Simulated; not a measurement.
Reactions of BF$_{2}$H$_{3}$Sn, SMILES `F[B](F)[SnH3]`.

Gas-phase electronic energies from the program, PBE0-D4/def2-TZVP geometries. CBS: MP2 limit from def2 TZ/QZ plus the TZ coupled-cluster correction, frozen cores. This one scheme is used for every species, atoms too. DFT in def2-TZVPP. Open shells (•) are unrestricted, without spin–orbit coupling. Spin–orbit coupling would lower the free atoms: a little for B, F; strongly for Sn. Elements past krypton have def2 core potentials. Bonds to Se, Sn are less sure, by a few kJ/mol each and by 10 to 20 or more in all where they break to atoms, as the def2 sets lack core-valence functions. Scalar relativity is left out up to krypton. One conformer a species, not always the lowest.

| reaction | CCSD(T)/CBS(def2) (kcal/mol) |
| --- | --- |
| `F[B](F)[SnH3]` + CH₄ → `C[B](F)[SnH3]` + H–F | 35.6 |
| `F[B](F)[SnH3]` + H₂Se → `[SeH][SnH3]` + `FBF` | -22.8 |
| `F[B](F)[SnH3]` + `C=CCCCl` → `Cl[CH2][SnH3]` + `C=CCB(F)F` | ? |
| `F[B](F)[SnH3]` + `N[SiH](O)F` → `N[SiH](F)[O][SnH3]` + `FBF` | -13.7 |
| `F[B](F)[SnH3]` + `OBO` → `OB[O][SnH3]` + `FBF` | -11.4 |
| `F[B](F)[SnH3]` + `CNC` → `CN(C)B(F)F` + `[SnH4]` | ? |
| `F[B](F)[SnH3]` → B• + 2 F• + 3 H• + Sn• | ? |
| `F[B](F)[SnH3]` + `C=N` → `C=NB(F)F` + `[SnH4]` | -16.8 |
| `F[B](F)[SnH3]` + `N[Si](F)(F)F` → `FB(F)[Si](F)(F)F` + `[NH2][SnH3]` | 25.7 |
| `F[B](F)[SnH3]` + `C=C(F)N[SiH3]` → `C=C(F)[NH][SnH3]` + `FB(F)[SiH3]` | 12.1 |

(1) Fill in the missing values. (An estimate is asked.)

Largest T1 diagnostic: 0.014, for `OB[O][SnH3]`.

Results:

(1) Computed: `F[B](F)[SnH3]` + `C=CCCCl` → `Cl[CH2][SnH3]` + `C=CCB(F)F`: -6.5 kcal/mol; `F[B](F)[SnH3]` + `CNC` → `CN(C)B(F)F` + `[SnH4]`: -31.9 kcal/mol; `F[B](F)[SnH3]` → B• + 2 F• + 3 H• + Sn•: +555.8 kcal/mol.

Wall-clock times of runs on species here (2 to 12 atoms): PBE0-D4/def2-TZVPP single point (25 runs), 0.15 to 6 s each; PBE0-D4/def2-TZVP vibrational analysis (20 runs), 1.2 s to 3.2 min each. They ran on 2 to 4 threads of various AMD EPYC, Arm Neoverse and Intel Xeon processors (where recorded). Some hosts were shared with other jobs. The program was a development build.
